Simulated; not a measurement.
Task: Predict a relaxed structure of NiBr2(pzH)2 (C₆H₈Br₂N₄Ni), charge 0, triplet, at PBE-D4/def2-SVP.

Result: 
```xyz
21

Br   -0.5949    2.6752    1.8554
Br    3.2043    0.8206    0.1162
C     0.3008    0.7123   -2.2132
C    -0.7377    0.9665   -3.1344
C    -1.6841    1.7054   -2.4169
C    -0.5486   -1.0443    2.0264
C    -0.3384   -2.4083    2.3214
C     0.9559   -2.6810    1.8663
N    -0.0025    1.2560   -1.0202
N    -1.2018    1.8461   -1.1601
N     0.5428   -0.5319    1.4287
N     1.4364   -1.5317    1.3371
Ni    0.9382    1.2570    0.7089
H     1.2542    0.1851   -2.3350
H    -0.7916    0.6631   -4.1846
H    -2.6478    2.1366   -2.7095
H    -1.5581    2.3417   -0.3186
H    -1.4097   -0.3936    2.2184
H    -1.0294   -3.1031    2.8088
H     1.5588   -3.5956    1.8859
H     2.3532   -1.2759    0.9192
```
Point group C2 (tolerance 0.1 Å). The metal has 4 neighbours: Br 2.38 Å, Br 2.38 Å, N 1.97 Å, N 1.97 Å. This is one stationary point.

Another isomer (triplet) lies 0.30 eV lower at PBE-D4/def2-SVP; other spin states weren't run for this one.

The PBE-D4/def2-SVP relaxation behind this (21 atoms in its input) needed 37 s of wall time on one NVIDIA H100 GPU, with 2 threads of AMD EPYC 7R13. The host and GPU were shared, so the time is rough. The program was a development build.
